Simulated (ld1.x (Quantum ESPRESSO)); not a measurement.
# neptunium: TM semilocal pseudisation with LDA (PZ), scalar-relativistic reference atom.

Input for ld1.x (Quantum ESPRESSO) 7.5:

```
&input
   title='Np', zed=93., rel=1, dft='PZ', iswitch=3,
   config='[Rn] 5f4 6d1 7s2 7p0',
   nld=4, rlderiv=3.50, eminld=-2.0, emaxld=5.0, deld=0.02
 /
 &inputp
   pseudotype=1, tm=.true., lloc=0,
   nlcc=.true., new_core_ps=.true., rcore=0.85,
   file_pseudopw='Np.pp', file_wfcaegen='ae.wfc', file_wfcncgen='nc.wfc'
 /
4
7P  2  1   0.00   0.00  3.20  3.20  0.0
6D  3  2   1.00   0.00  2.75  2.75  0.0
5F  4  3   4.00   0.00  1.00  1.00  0.0
7S  1  0   2.00   0.00  3.00  3.00  0.0
 &test
   configts(1)='5f4 6d1 7s2 7p0'
 /
```

Command:

```bash
ld1.x < Np.in > Np.out
```

Resulting log (shortened: banner, matrices, multipoles, cross overlaps and the repeated all-electron block are left out):

```
Program LD1 v.7.5
     --------------------------- All-electron run ----------------------------

     Np
     scalar relativistic calculation

     atomic number is 93.00
     dft =PZ   lsd =0 sic =0 latt =0  beta=0.20 tr2=1.0E-14
     Exchange-correlation= PZ
                           (   1   1   0   0   0   0   0)
     mesh =1293 r(mesh) = 101.23054 a.u. xmin = -7.00 dx = 0.01250
     1 Ry =  13.60569312 eV, c = 137.03599908

     n l     nl                  e(Ry)          e(Ha)          e(eV)
     1 0     1S 1( 2.00)     -8756.7741     -4378.3871   -119141.9815
     2 0     2S 1( 2.00)     -1644.2309      -822.1155    -22370.9013
     2 1     2P 1( 6.00)     -1360.2899      -680.1449    -18507.6866
     3 0     3S 1( 2.00)      -416.6640      -208.3320     -5669.0026
     3 1     3P 1( 6.00)      -338.1159      -169.0580     -4600.3017
     4 0     4S 1( 2.00)      -106.8778       -53.4389     -1454.1465
     4 1     4P 1( 6.00)       -81.2432       -40.6216     -1105.3694
     3 2     3D 1(10.00)      -271.2833      -135.6417     -3690.9976
     5 0     5S 1( 2.00)       -23.9685       -11.9843      -326.1085
     5 1     5P 1( 6.00)       -15.9721        -7.9860      -217.3112
     4 2     4D 1(10.00)       -55.9139       -27.9570      -760.7478
     6 0     6S 1( 2.00)        -3.6882        -1.8441       -50.1808
     5 2     5D 1(10.00)        -7.6933        -3.8466      -104.6725
     4 3     4F 1(14.00)       -29.1890       -14.5945      -397.1367
     6 1     6P 1( 6.00)        -1.7732        -0.8866       -24.1256
     5 3     5F 1( 4.00)        -0.3241        -0.1620        -4.4094
     6 2     6D 1( 1.00)        -0.1778        -0.0889        -2.4197
     7 0     7S 1( 2.00)        -0.3292        -0.1646        -4.4792
     7 1     7P 1( 0.00)        -0.0891        -0.0445        -1.2121

     final scf error:  8.1E-15 reached in  31 iterations

     Etot =  -57506.117056 Ry,  -28753.058528 Ha, -782410.581357 eV

     Ekin =   68026.223955 Ry,   34013.111978 Ha,  925543.927450 eV
     Encl = -145962.411428 Ry,  -72981.205714 Ha,-1985919.777378 eV
     Eh   =   21364.143793 Ry,   10682.071896 Ha,  290673.984279 eV
     Exc  =    -934.073376 Ry,    -467.036688 Ha,  -12708.715708 eV

     normalization and overlap integrals

     s(1S/1S) =  1.000000  <r> =   0.0134  <r2> =    0.0003  r(max) =   0.0080
     s(2S/2S) =  1.000000  <r> =   0.0564  <r2> =    0.0038  r(max) =   0.0476
     s(2P/2P) =  1.000000  <r> =   0.0527  <r2> =    0.0034  r(max) =   0.0410
     s(3S/3S) =  1.000000  <r> =   0.1455  <r2> =    0.0243  r(max) =   0.1343
     s(3P/3P) =  1.000000  <r> =   0.1500  <r2> =    0.0261  r(max) =   0.1377
     s(4S/4S) =  1.000000  <r> =   0.3147  <r2> =    0.1117  r(max) =   0.2989
     s(4P/4P) =  1.000000  <r> =   0.3397  <r2> =    0.1310  r(max) =   0.3222
     s(3D/3D) =  1.000000  <r> =   0.1365  <r2> =    0.0218  r(max) =   0.1127
     s(5S/5S) =  1.000000  <r> =   0.6521  <r2> =    0.4753  r(max) =   0.6172
     s(5P/5P) =  1.000000  <r> =   0.7353  <r2> =    0.6067  r(max) =   0.6907
     s(4D/4D) =  1.000000  <r> =   0.3522  <r2> =    0.1427  r(max) =   0.3222
     s(6S/6S) =  1.000000  <r> =   1.4341  <r2> =    2.2978  r(max) =   1.3066
     s(5D/5D) =  1.000000  <r> =   0.8616  <r2> =    0.8431  r(max) =   0.7826
     s(4F/4F) =  1.000000  <r> =   0.3474  <r2> =    0.1411  r(max) =   0.2808
     s(6P/6P) =  1.000000  <r> =   1.7816  <r2> =    3.5776  r(max) =   1.5760
     s(5F/5F) =  1.000000  <r> =   1.4120  <r2> =    2.5103  r(max) =   1.0176
     s(6D/6D) =  1.000000  <r> =   3.2286  <r2> =   12.5563  r(max) =   2.3807
     s(7S/7S) =  1.000000  <r> =   3.9637  <r2> =   17.7717  r(max) =   3.3784
     s(7P/7P) =  1.000000  <r> =   5.9257  <r2> =   40.2828  r(max) =   4.9155

     ------------------------ End of All-electron run ------------------------

     --------------------- Generating NC pseudopotential ---------------------

      Generating local pot.: lloc=0, matching radius rcloc =   3.0000

      Computing core charge for nlcc:

       r > 0.85 : true rho core
      Core charge pseudized with two Bessel functions
      Integrated core pseudo-charge :  38.82

      Wfc   7P  rcut= 3.214  Using Troullier-Martins method

      Wfc   6D  rcut= 2.766  Using Troullier-Martins method

      Wfc   5F  rcut= 0.992  Using Troullier-Martins method

     ------------------- End of pseudopotential generation -------------------

     Computing logarithmic derivative in   3.48570
     Computing logarithmic derivative in   3.48570
     Computing the partial wave expansion
       no projector for channel:   0
     R is outside the sphere for l=    1 j= 0.00
     R is outside the sphere for l=    2 j= 0.00
     R is outside the sphere for l=    3 j= 0.00

     ---------------------- Testing the pseudopotential ----------------------

     Np
     scalar relativistic calculation

     atomic number is 93.00   valence charge is  7.00
     dft =PZ   lsd =0 sic =0 latt =0  beta=0.20 tr2=1.0E-14
     mesh =1293 r(mesh) = 101.23054 xmin = -7.00 dx = 0.01250

     n l     nl             e AE (Ry)        e PS (Ry)    De AE-PS (Ry)
     4 3     5F   1( 4.00)       -0.32409       -0.32370       -0.00039
     3 2     6D   1( 1.00)       -0.17785       -0.17785       -0.00000
     1 0     7S   1( 2.00)       -0.32921       -0.32921        0.00000
     2 1     7P   1( 0.00)       -0.08909       -0.08910        0.00001

     eps = 9.2E-15  iter =  9

     Etot =  -57506.117056 Ry,  -28753.058528 Ha, -782410.581357 eV
     Etotps =  -129.217428 Ry,     -64.608714 Ha,   -1758.092671 eV

     Ekin =      50.594608 Ry,      25.297304 Ha,     688.374712 eV
     Encl =     -29.086662 Ry,     -14.543331 Ha,    -395.744192 eV
     Ehrt =      19.886315 Ry,       9.943157 Ha,     270.567096 eV
     Ecxc =    -117.333634 Ry,     -58.666817 Ha,   -1596.405423 eV
     (Ecc =    -107.613978 Ry,     -53.806989 Ha,   -1464.162764 eV)
     Epseu=     -53.278055 Ry,     -26.639027 Ha,    -724.884864 eV

     ---------------------- End of pseudopotential test ----------------------
```

Generation and configuration tests took about 2.1 s on one core of a shared server CPU.
